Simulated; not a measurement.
Geometry optimisation of fac-Cr(maa)3 (C15H21CrO9).

```yaml
crystal:
  periodic: [false, false, false]
  atoms:
    - {symbol: C, position_ang: [0.765410, -0.152020, 2.952930]}
    - {symbol: C, position_ang: [0.405850, -0.160830, 4.422770]}
    - {symbol: C, position_ang: [2.107120, -0.152360, 2.588090]}
    - {symbol: C, position_ang: [2.536660, -0.154630, 1.249880]}
    - {symbol: C, position_ang: [4.352280, -0.162060, -0.241250]}
    - {symbol: C, position_ang: [-2.946440, 0.764190, 0.145400]}
    - {symbol: C, position_ang: [-4.416880, 0.406980, 0.151880]}
    - {symbol: C, position_ang: [-2.579920, 2.105280, 0.145460]}
    - {symbol: C, position_ang: [-1.241200, 2.533200, 0.151750]}
    - {symbol: C, position_ang: [0.252410, 4.346470, 0.162420]}
    - {symbol: C, position_ang: [-0.153960, -2.949610, -0.768440]}
    - {symbol: C, position_ang: [-0.163260, -4.420670, -0.413380]}
    - {symbol: C, position_ang: [-0.161000, -2.580900, -2.109020]}
    - {symbol: C, position_ang: [-0.158860, -1.241470, -2.534900]}
    - {symbol: C, position_ang: [-0.167420, 0.254540, -4.346680]}
    - {symbol: Cr, position_ang: [-0.187530, -0.192130, 0.192670]}
    - {symbol: O, position_ang: [-0.201480, -0.141490, 2.138640]}
    - {symbol: O, position_ang: [3.881210, -0.155220, 1.095740]}
    - {symbol: O, position_ang: [1.821140, -0.155310, 0.224590]}
    - {symbol: O, position_ang: [-2.133740, -0.204120, 0.137030]}
    - {symbol: O, position_ang: [-1.085210, 3.877550, 0.149300]}
    - {symbol: O, position_ang: [-0.216900, 1.816410, 0.158680]}
    - {symbol: O, position_ang: [-0.135140, -2.138460, 0.201030]}
    - {symbol: O, position_ang: [-0.164800, -1.083700, -3.879040]}
    - {symbol: O, position_ang: [-0.151710, -0.218110, -1.816570]}
    - {symbol: H, position_ang: [-0.208600, 0.708930, 4.647020]}
    - {symbol: H, position_ang: [-0.188520, -1.046970, 4.635980]}
    - {symbol: H, position_ang: [1.290710, -0.155200, 5.049660]}
    - {symbol: H, position_ang: [2.875460, -0.153740, 3.342730]}
    - {symbol: H, position_ang: [5.437520, -0.185940, -0.174190]}
    - {symbol: H, position_ang: [4.021660, 0.734890, -0.770440]}
    - {symbol: H, position_ang: [3.982190, -1.040320, -0.776040]}
    - {symbol: H, position_ang: [-4.638910, -0.216540, -0.711890]}
    - {symbol: H, position_ang: [-4.634270, -0.177490, 1.043700]}
    - {symbol: H, position_ang: [-5.042310, 1.292660, 0.134830]}
    - {symbol: H, position_ang: [-3.333520, 2.874570, 0.143680]}
    - {symbol: H, position_ang: [0.187370, 5.432070, 0.150080]}
    - {symbol: H, position_ang: [0.795750, 3.985700, -0.714120]}
    - {symbol: H, position_ang: [0.771750, 4.004790, 1.061300]}
    - {symbol: H, position_ang: [0.715510, -4.650640, 0.186080]}
    - {symbol: H, position_ang: [-1.040410, -4.631940, 0.194800]}
    - {symbol: H, position_ang: [-0.174280, -5.044640, -1.300240]}
    - {symbol: H, position_ang: [-0.169240, -3.333120, -2.879610]}
    - {symbol: H, position_ang: [-0.185320, 0.190270, -5.432260]}
    - {symbol: H, position_ang: [0.728170, 0.781810, -4.009620]}
    - {symbol: H, position_ang: [-1.047320, 0.789310, -3.980430]}
basis:
  gaussian: {orbitals: def2-SVP, fitting: {mean_field: def2-universal-jkfit}}
magnetization: {spin_polarized: true, initial_magnetization: 3}
hamiltonian: {xc: pbe, dispersion: d4}
scf: {lower_state_search: "off"}
output: {orbitals: {seedname: orbitals}}
relax: {f_tol: 0.03, max_steps: 70}
```

```sh
$ dft run in.yaml --threads 2 --pin off --events-out ev --progress --plain --max-ram 22528MiB --backend cuda --devices 0, --max-vram 18GiB
```

It prints (some lines left out):

```
Functional definition: PBE
mean field -62673.75036799 eV, -2303.2178442299 hartree, gradient 5.4e-6 eV, S^2 3.772919; 0 other end points of the search recorded, 0 dependent functions left out
relax step   1: F+E_penalty+E_count = -62675.37129372 eV  Δ(F+E_penalty+E_count) = +0.000e0 eV  max|allowed force component| = 1.401e0 eV/Å  Δτ_max = 0.0000 Å  (37 SCF iters, accepted)
mean field -62674.00613153 eV, -2303.2272433666 hartree, gradient 1.7e-6 eV, S^2 3.772059; 0 other end points of the search recorded, 0 dependent functions left out
relax step   2: F+E_penalty+E_count = -62675.62672728 eV  Δ(F+E_penalty+E_count) = -2.554e-1 eV  max|allowed force component| = 4.998e-1 eV/Å  Δτ_max = 0.0448 Å  (25 SCF iters, accepted)
mean field -62674.03375039 eV, -2303.2282583408 hartree, gradient 1.5e-6 eV, S^2 3.771450; 0 other end points of the search recorded, 0 dependent functions left out
relax step   3: F+E_penalty+E_count = -62675.65860558 eV  Δ(F+E_penalty+E_count) = -3.188e-2 eV  max|allowed force component| = 7.282e-2 eV/Å  Δτ_max = 0.0356 Å  (25 SCF iters, accepted)
mean field -62674.03252965 eV, -2303.2282134795 hartree, gradient 2.9e-6 eV, S^2 3.771345; 0 other end points of the search recorded, 0 dependent functions left out
relax step   4: F+E_penalty+E_count = -62675.65944373 eV  Δ(F+E_penalty+E_count) = -8.382e-4 eV  max|allowed force component| = 8.730e-2 eV/Å  Δτ_max = 0.0140 Å  (23 SCF iters, accepted)
mean field -62674.03295689 eV, -2303.2282291803 hartree, gradient 1.6e-6 eV, S^2 3.771329; 0 other end points of the search recorded, 0 dependent functions left out
relax step   5: F+E_penalty+E_count = -62675.66034885 eV  Δ(F+E_penalty+E_count) = -9.051e-4 eV  max|allowed force component| = 1.512e-2 eV/Å  Δτ_max = 0.0075 Å  (17 SCF iters, accepted)
Total energy: -62675.66043735 eV, -2303.2880379842 hartree
Atom 0 at     0.749894    -0.136227     2.950482 Å, force    -0.007127    -0.010457    -0.010529 eV/Å
Atom 1 at     0.364204    -0.129670     4.411010 Å, force    -0.001359     0.004104     0.007461 eV/Å
Atom 2 at     2.101760    -0.150118     2.583108 Å, force    -0.003598     0.004668    -0.008333 eV/Å
Atom 3 at     2.527198    -0.157980     1.228378 Å, force     0.012128    -0.005430    -0.001425 eV/Å
Atom 4 at     4.326610    -0.183668    -0.301466 Å, force     0.002536    -0.000937    -0.012103 eV/Å
Atom 5 at    -2.944054     0.748203     0.127899 Å, force     0.010295    -0.006899     0.011498 eV/Å
Atom 6 at    -4.404988     0.364040     0.118043 Å, force    -0.007052    -0.001290    -0.004334 eV/Å
Atom 7 at    -2.575389     2.099780     0.140277 Å, force     0.008232    -0.003893    -0.005230 eV/Å
Atom 8 at    -1.220300     2.523970     0.154174 Å, force     0.001593     0.011803     0.006554 eV/Å
Atom 9 at     0.311337     4.321702     0.183216 Å, force     0.012124     0.002584     0.003449 eV/Å
Atom 10 at    -0.137755    -2.946838    -0.751237 Å, force    -0.011490     0.010497     0.007271 eV/Å
Atom 11 at    -0.132001    -4.408370    -0.369313 Å, force     0.004746    -0.007096     0.001288 eV/Å
Atom 12 at    -0.158051    -2.576088    -2.102133 Å, force     0.004099     0.008475     0.003772 eV/Å
Atom 13 at    -0.161937    -1.220319    -2.524304 Å, force    -0.004139     0.001110    -0.012148 eV/Å
Atom 14 at    -0.188442     0.314247    -4.319575 Å, force    -0.001789     0.012215    -0.002518 eV/Å
Atom 15 at    -0.193423    -0.197564     0.198838 Å, force     0.003424     0.003451    -0.003760 eV/Å
Atom 16 at    -0.248831    -0.130627     2.134150 Å, force     0.009722     0.005231     0.015118 eV/Å
Atom 17 at     3.865978    -0.166774     1.051270 Å, force    -0.003253    -0.000612     0.003250 eV/Å
Atom 18 at     1.793762    -0.155533     0.195050 Å, force    -0.000339     0.004765     0.012731 eV/Å
Atom 19 at    -2.128773    -0.251389     0.127384 Å, force    -0.014914     0.009763    -0.004791 eV/Å
Atom 20 at    -1.041859     3.862572     0.160963 Å, force    -0.003334    -0.003287    -0.002169 eV/Å
Atom 21 at    -0.187689     1.789556     0.158817 Å, force    -0.012939    -0.000085    -0.004335 eV/Å
Atom 22 at    -0.124597    -2.133037     0.249495 Å, force     0.005891    -0.015074    -0.009858 eV/Å
Atom 23 at    -0.175542    -1.039788    -3.862575 Å, force    -0.000075    -0.003272     0.003505 eV/Å
Atom 24 at    -0.151275    -0.188823    -1.788348 Å, force     0.003849    -0.012892     0.000410 eV/Å
Atom 25 at    -0.274779     0.753099     4.618701 Å, force     0.002988    -0.004391    -0.001671 eV/Å
Atom 26 at    -0.252647    -1.025778     4.629057 Å, force     0.004146     0.005270    -0.001769 eV/Å
Atom 27 at     1.241126    -0.116050     5.083920 Å, force    -0.004283     0.001169    -0.003322 eV/Å
Atom 28 at     2.881030    -0.155955     3.354566 Å, force    -0.006190     0.000879    -0.000860 eV/Å
Atom 29 at     5.430026    -0.209811    -0.244807 Å, force    -0.006103    -0.000538     0.000455 eV/Å
Atom 30 at     3.992628     0.720796    -0.850522 Å, force     0.000798    -0.005366     0.003386 eV/Å
Atom 31 at     3.947967    -1.074366    -0.843605 Å, force     0.000896     0.003532     0.003845 eV/Å
Atom 32 at    -4.609200    -0.283535    -0.759194 Å, force     0.001586     0.003208     0.004057 eV/Å
Atom 33 at    -4.627959    -0.243552     1.019310 Å, force     0.001924     0.003847    -0.005645 eV/Å
Atom 34 at    -5.076807     1.241544     0.092929 Å, force     0.003335    -0.004353    -0.001061 eV/Å
Atom 35 at    -3.346135     2.879780     0.141138 Å, force     0.000860    -0.006220    -0.001015 eV/Å
Atom 36 at     0.255999     5.425467     0.190914 Å, force    -0.000502    -0.006217     0.001388 eV/Å
Atom 37 at     0.868838     3.971786    -0.709864 Å, force    -0.003512     0.002033     0.004293 eV/Å
Atom 38 at     0.844081     3.957350     1.085593 Å, force    -0.003847    -0.000161    -0.004798 eV/Å
Atom 39 at     0.758305    -4.621185     0.257497 Å, force    -0.004783     0.001925    -0.002564 eV/Å
Atom 40 at    -1.020745    -4.624486     0.258686 Å, force     0.004984     0.001639    -0.004495 eV/Å
Atom 41 at    -0.132040    -5.079049    -1.248048 Å, force     0.001419     0.003320     0.004341 eV/Å
Atom 42 at    -0.170505    -3.345628    -2.883222 Å, force     0.000932     0.000798     0.006283 eV/Å
Atom 43 at    -0.214734     0.260630    -5.423137 Å, force    -0.000829    -0.000489     0.006143 eV/Å
Atom 44 at     0.717462     0.859829    -3.983930 Å, force    -0.005022    -0.003432    -0.001235 eV/Å
Atom 45 at    -1.077725     0.857849    -3.939583 Å, force     0.003969    -0.003892    -0.000529 eV/Å
Dipole moment:     0.281061     0.282535    -0.282278 e Å
Checks for a lower state left out: stability, starts, cluster_reference, orbital_swaps, neighbouring_geometries, increment
```

It took 20 s on 2 threads of AMD EPYC 7R13 on a shared host and a share (18 GiB) of an NVIDIA H100 80GB HBM3, peak host memory 1.1 GiB.

Single mean-field runs in def2-SVP are fitted with def2-universal-jkfit.
